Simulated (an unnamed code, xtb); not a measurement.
One start relaxed at several levels (xtb for GFN2-xTB, else the unnamed code in def2-TZVP; the unnamed code runs restricted): neopentasilane (intended: SMILES [SiH3][Si]([SiH3])([SiH3])[SiH3]), torsions set: Si1-Si2-Si3-H9 = 120 deg, Si1-Si2-Si4-H12 = 180 deg.

```xyz
17

Si     0.1959    -1.8349    -1.4413
Si     0.0009    -0.0009     0.0043
Si    -2.2496     0.3253     0.5708
Si     1.2311    -0.3983     1.9545
Si     0.8224     1.9066    -1.0817
H     -0.2999    -3.0771    -0.8446
H      1.5825    -2.0920    -1.8358
H     -0.5603    -1.6512    -2.6820
H     -2.4808     0.2187     2.0133
H     -3.1306    -0.6573    -0.0629
H     -2.7461     1.6434     0.1705
H      1.1484     0.7163     2.9013
H      0.7772    -1.5866     2.6787
H      2.6557    -0.6018     1.6816
H      2.2296     1.7735    -1.4653
H      0.0865     2.2074    -2.3116
H      0.7369     3.1090    -0.2494
```
Charge 0, spin multiplicity 1.

The start has one SiH3 group eclipsed and three staggered on a tetrahedral Si5 skeleton, so about C3v symmetry, which a relaxation tends to keep; saddle points are then followed down their imaginary modes, and whether a run stops on one can hang on numerical noise. Bonds are judged by distance (1.2 times the sum of covalent radii, 1.32 for bridging hydrogen, 1.5 where pieces are held stiffly; atoms across a flat four-ring of two O, N, S or halogen bridges, and doubly bridged s-block atoms, are not joined).

```
level           first stationary point  lowering from it (kcal/mol)  final structure  point group  Si–Si bonds (Å)  Si–H bonds (Å)  lowest mode (cm⁻¹)  rough cost (core-s, shared machine)
--------  ----------------------------  ---------------------------  ---------------  -----------  ---------------  --------------  ------------------  -----------------------------------
GFN2-xTB  first-order saddle, 46i cm⁻¹                          0.2       same bonds           Td            2.344  1.464 to 1.465                  40                                    -
PBE                            minimum                          0.0       same bonds           Td            2.351           1.497                  68                                 1000
PBE0      first-order saddle, 81i cm⁻¹                          0.7       same bonds           Td            2.341           1.488                  69                                 4000
```
